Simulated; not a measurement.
Removal energies from the hassium ion Hs+, [Rn] 5f14 6d5 7s2, by Delta-SCF beside the eigenvalue of the level emptied. Calculated with a radial shooting solver on a logarithmic mesh with Libxc functionals: scalar-relativistic Kohn-Sham, PBEsol, spin-polarised, spherical densities, finite nucleus; Fermi nuclear charge, rms radius of each element as measured or else 0.836 A^(1/3) + 0.57 fm. Open shells are filled with parallel spins first.

removed from    final configuration  Delta-SCF (eV)  -eigenvalue (eV)
7s                [Rn] 5f14 6d5 7s1          17.748            14.222
6d                [Rn] 5f14 6d4 7s2          20.280            15.274
5f                [Rn] 5f13 6d5 7s2          61.021            52.362
6p            [Hg] 5f14 6p5 6d5 7s2          61.634            55.584

Time and hardware: 5 timed runs behind this took 0.52 to 0.55 s of wall time each (median 0.54 s), on one thread (processor not recorded).
